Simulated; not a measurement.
Born–Oppenheimer molecular dynamics of GeH₅NSi (8 atoms, charge 0, multiplicity 1). It starts at the highest image of a converged band. Of that band: A structure lower than the last end lies on the path between it and the top, so the climb from that side starts below the end, which may itself be a saddle point or a shallow side well. Neighbouring images differ by up to 1.7 eV, so the band resolves the path poorly. A vibrational analysis at the climbing image gives one clearly imaginary mode, 1344i cm⁻¹: a first-order saddle point.

These are results of RKS LDA/def2-SVP, not measurements.

* ensemble: NVE (velocity Verlet)
* time step: 0.5 fs
* steps asked: 200
* starting velocities drawn for: 300 K
* seed: 8664

Frames 0.5 fs apart, positions in Å.

Velocities at 15 fs (Å/ps):

```
Si 1.97 0.03 -2.00
N -4.97 -4.40 3.07
Ge 0.44 -0.06 0.25
H 2.43 10.56 -3.63
H -24.54 59.95 6.04
H 17.41 1.95 3.22
H -7.75 10.97 1.03
H -4.92 -18.62 -11.62
```

```xyz
8
Properties=species:S:1:pos:R:3 time_fs=15 energy_less_start_eV=-0.098 T=428
Si -1.170 1.465 -0.890
N -0.091 0.265 -0.524
Ge 0.720 -0.933 0.565
H -2.246 2.086 0.011
H 0.155 1.586 -1.696
H 0.021 -1.022 1.963
H 2.184 -0.429 0.663
H 0.836 -2.341 0.007
8
Properties=species:S:1:pos:R:3 time_fs=15.5 energy_less_start_eV=-0.152 T=497
Si -1.169 1.465 -0.891
N -0.094 0.263 -0.522
Ge 0.720 -0.933 0.565
H -2.245 2.091 0.009
H 0.142 1.617 -1.694
H 0.030 -1.021 1.964
H 2.180 -0.423 0.663
H 0.833 -2.351 0.001
8
Properties=species:S:1:pos:R:3 time_fs=16 energy_less_start_eV=-0.211 T=572
Si -1.168 1.465 -0.892
N -0.097 0.261 -0.521
Ge 0.720 -0.933 0.565
H -2.244 2.097 0.007
H 0.127 1.651 -1.692
H 0.040 -1.020 1.966
H 2.176 -0.418 0.665
H 0.830 -2.361 -0.006
8
Properties=species:S:1:pos:R:3 time_fs=16.5 energy_less_start_eV=-0.275 T=655
Si -1.167 1.465 -0.893
N -0.099 0.258 -0.519
Ge 0.721 -0.933 0.566
H -2.243 2.103 0.005
H 0.110 1.687 -1.692
H 0.050 -1.019 1.968
H 2.172 -0.412 0.666
H 0.827 -2.371 -0.013
8
Properties=species:S:1:pos:R:3 time_fs=17 energy_less_start_eV=-0.344 T=745
Si -1.165 1.465 -0.894
N -0.102 0.256 -0.517
Ge 0.721 -0.933 0.566
H -2.242 2.109 0.003
H 0.091 1.727 -1.694
H 0.059 -1.018 1.969
H 2.168 -0.406 0.668
H 0.823 -2.381 -0.021
8
Properties=species:S:1:pos:R:3 time_fs=17.5 energy_less_start_eV=-0.421 T=844
Si -1.163 1.464 -0.895
N -0.105 0.253 -0.515
Ge 0.721 -0.933 0.566
H -2.241 2.116 0.001
H 0.071 1.769 -1.697
H 0.070 -1.018 1.971
H 2.164 -0.400 0.670
H 0.819 -2.390 -0.029
8
Properties=species:S:1:pos:R:3 time_fs=18 energy_less_start_eV=-0.506 T=953
Si -1.162 1.464 -0.896
N -0.108 0.251 -0.514
Ge 0.721 -0.933 0.566
H -2.240 2.122 -0.002
H 0.049 1.814 -1.702
H 0.080 -1.018 1.973
H 2.160 -0.395 0.672
H 0.814 -2.399 -0.037
8
Properties=species:S:1:pos:R:3 time_fs=18.5 energy_less_start_eV=-0.599 T=1073
Si -1.160 1.463 -0.897
N -0.112 0.248 -0.512
Ge 0.721 -0.933 0.566
H -2.239 2.129 -0.006
H 0.026 1.863 -1.709
H 0.090 -1.017 1.975
H 2.157 -0.388 0.674
H 0.809 -2.405 -0.044
8
Properties=species:S:1:pos:R:3 time_fs=19 energy_less_start_eV=-0.701 T=1204
Si -1.158 1.462 -0.898
N -0.115 0.246 -0.510
Ge 0.722 -0.933 0.566
H -2.237 2.135 -0.011
H 0.001 1.915 -1.718
H 0.101 -1.017 1.978
H 2.154 -0.382 0.676
H 0.804 -2.410 -0.052
8
Properties=species:S:1:pos:R:3 time_fs=19.5 energy_less_start_eV=-0.808 T=1343
Si -1.155 1.462 -0.899
N -0.119 0.244 -0.508
Ge 0.722 -0.933 0.567
H -2.235 2.142 -0.017
H -0.026 1.971 -1.729
H 0.111 -1.018 1.982
H 2.151 -0.376 0.679
H 0.798 -2.413 -0.059
8
Properties=species:S:1:pos:R:3 time_fs=20 energy_less_start_eV=-0.920 T=1486
Si -1.153 1.460 -0.899
N -0.123 0.241 -0.506
Ge 0.722 -0.933 0.567
H -2.233 2.148 -0.024
H -0.054 2.029 -1.742
H 0.121 -1.018 1.985
H 2.149 -0.370 0.681
H 0.792 -2.414 -0.065
8
Properties=species:S:1:pos:R:3 time_fs=20.5 energy_less_start_eV=-1.032 T=1630
Si -1.151 1.459 -0.900
N -0.127 0.239 -0.504
Ge 0.722 -0.933 0.567
H -2.230 2.155 -0.032
H -0.085 2.090 -1.757
H 0.131 -1.019 1.989
H 2.147 -0.364 0.684
H 0.786 -2.413 -0.070
```

Of the whole run (100 fs, mean temperature of the second half 1396 K): The conserved energy stayed within 0.39 meV per atom of its start (net change 0.051 meV per atom), so the integration is sound. The kinetic energy rose, since the run started high on the potential surface and went downhill. A run of 0.1 ps of so small a system gives no equilibrium averages. The orbitals stay closed-shell, which can raise the energy where a bond breaks towards radicals; this wasn't checked here.

Time of the run: 110 s on 2 threads of Intel(R) Xeon(R) Platinum 8488C (Sapphire Rapids), with other jobs on the host, peak memory 0.14 GiB.
